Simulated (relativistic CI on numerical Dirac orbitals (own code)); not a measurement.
Og38+: q coefficients and field-shift factors

Method of calculation: Dirac-Coulomb-Breit CI, orbitals from a KLI potential per configuration, derivatives by finite differences, unscaled Slater integrals, QED left out (own radial code, finite nucleus).

Configurations in the expansion (outside the closed core [Xe] 4f14): 5d¹⁰5f6s, 5d¹⁰5f², 5d¹⁰6s², 5d¹⁰5f6p, 5d⁹5f²6s, 5d¹⁰6s6p, 5d¹⁰5f6d, 5d⁹5f³. Levels of other configurations are missing.

With x = (α/α₀)² − 1 an excitation energy changes as ω = ω₀ + qx; K = 2q/ω₀ is the relative enhancement. Terms are leading LS components, so labels can repeat. The field-shift factor is F = δν/δ⟨r²⟩ for the transition from the lowest level.

Lowest level 5d¹⁰5f² ³H4.

| Level | ω₀ (cm⁻¹) | q (cm⁻¹) | F (GHz/fm²) |
| --- | --- | --- | --- |
| 5d¹⁰5f² ³F2 | 21032 | -198.7 | 12.4 |
| 5d¹⁰5f² ³P0 | 77454 | -1797 | 68.5 |
| 5d¹⁰5f² ³H5 | 102219 | 88360 | 94.5 |
| 5d¹⁰5f² ¹G4 | 112877 | 86280 | 102 |
| 5d¹⁰5f² ³F3 | 114029 | 87610 | 101 |
| 5d¹⁰5f² ¹I6 | 141359 | 91410 | 110 |
| 5d¹⁰5f² ³P2 | 142194 | 85680 | 111 |
| 5d¹⁰5f² ³P1 | 156749 | 86020 | 119 |
| 5d¹⁰5f² ³H6 | 219345 | 170800 | 191 |
| 5d¹⁰5f² ³F4 | 220484 | 175900 | 197 |
| 5d¹⁰5f² ¹D2 | 252085 | 172900 | 210 |
| 5d¹⁰5f6s ³F°2 | 297747 | -2.633e+06 | 24900 |
| 5d¹⁰5f6s ³F°3 | 304908 | -2.625e+06 | 24800 |
| 5d¹⁰5f² ¹S0 | 309321 | 133200 | 526 |
| 5d¹⁰5f6s ³F°4 | 403952 | -2.545e+06 | 25000 |
| 5d¹⁰5f6s ¹F°3 | 416004 | -2.531e+06 | 24900 |
| 5d¹⁰6s² ¹S0 | 618425 | -5.246e+06 | 49600 |
| 5d¹⁰5f6p ³G3 | 779887 | -2.554e+06 | 7270 |
| 5d¹⁰5f6p ³F2 | 795458 | -2.53e+06 | 7210 |
| 5d¹⁰5f6p ³D3 | 892608 | -2.454e+06 | 7350 |
| 5d¹⁰5f6p ³G4 | 900351 | -2.445e+06 | 7300 |
| 5d¹⁰6s6p ³P°0 | 1048930 | -5.21e+06 | 32200 |
| 5d¹⁰6s6p ³P°1 | 1090166 | -5.194e+06 | 32100 |

At this charge transitions that keep the count of f electrons are usually good to a few per cent. Terms inside the open d or f shell come out 10 to 20 % too wide with unscaled integrals. Levels that differ in their count of f electrons can be misplaced by several ten thousand cm⁻¹, since the correlation energy of f electrons is missing or only estimated; rates across such gaps can be off by orders of magnitude.

(1) Which transition from the lowest level has the largest |K|?

Answers

(1) 5d¹⁰5f6s ³F°2 at 297747 cm⁻¹, K = -17.7.
